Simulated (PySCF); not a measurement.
Gas-phase reaction: (CH3)3SiOH + 3 O ⇌ Si(OH)3OCH3 + 2 CH2

Method: PySCF energies plus ideal-gas RRHO corrections (1 bar). † marks an energy on the PBE0/def2-TZVP geometry and frequencies; other levels use their own. MP2 freezes the core. 6-31G* has spherical d functions here. Open shells (unrestricted): O (multiplicity 3), CH2 (multiplicity 3); the rest are closed-shell singlets. Spin-orbit splitting is ignored; it lowers the true energy and changes the entropy of O. B3LYP is the form with VWN-RPA correlation. Si(OH)3OCH3: computed as isolated molecules; such fragments, hydroxides, amides, oligomers or adducts are transient or little studied in the gas. MP2 isn't extrapolated to the basis-set limit.

| level | ΔH°(298 K), kJ |
|---|---|
| B3LYP/6-31G* | -680 |
| BLYP/def2-TZVP† | (withheld) |
| HF/6-31G* | -338 |
| HF/def2-TZVP† | (withheld) |
| M06-2X/def2-TZVP† | (withheld) |
| MP2/def2-SVP† | (withheld) |
| ωB97M-V/def2-TZVP† | -757 |
| ωB97X-V/def2-TZVP† | -733 |

### Question
Some entries are withheld; supply them.

### Answer

- BLYP/def2-TZVP†, ΔH°(298 K), kJ: -789
- HF/def2-TZVP†, ΔH°(298 K), kJ: -428
- M06-2X/def2-TZVP†, ΔH°(298 K), kJ: -814
- MP2/def2-SVP†, ΔH°(298 K), kJ: -721
